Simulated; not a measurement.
Es92+, 7 electrons, occupied as [He] 2s2 2p3.

All-electron calculation, Dirac Kohn-Sham, LB94 model potential, spin-unpolarised, spherical densities, finite nucleus; open shells fill j = l - 1/2 first; Fermi nuclear charge, rms radius 5.85 fm (estimated from 0.836 A^(1/3) + 0.57 fm). Program: a radial shooting solver on a logarithmic mesh with Libxc functionals.

Energy parts (hartree):
part                   energy
kinetic            26279.6094
electron-nucleus  -45128.7026
Hartree              705.2397
(The LB94 potential has no energy functional, so no total or exchange-correlation energy is given.)

Orbitals (lengths in bohr, moments of r in powers of bohr; r(90%) holds 90 % of the orbital's charge):
| orbital | occ. | eigenvalue (hartree) | <r^4> | r(90%) | small-component weight |
|---|---|---|---|---|---|
| 1s1/2 | 2 | -5546.908 | 1.294e-07 | 0.0227 | 1.52e-01 |
| 2s1/2 | 2 | -1379.368 | 0.00001534 | 0.0781 | 3.78e-02 |
| 2p1/2 | 2 | -1360.514 | 8.308e-06 | 0.0667 | 3.79e-02 |
| 2p3/2 | 1 | -1142.961 | 0.00001743 | 0.0806 | 3.15e-02 |

The highest occupied level is 2p3/2 at -31102 eV. The electron density at the nucleus is 1.07e+07 e/bohr^3.

Cost: the calculation behind this took 0.05 s of wall time on one thread (processor not recorded).
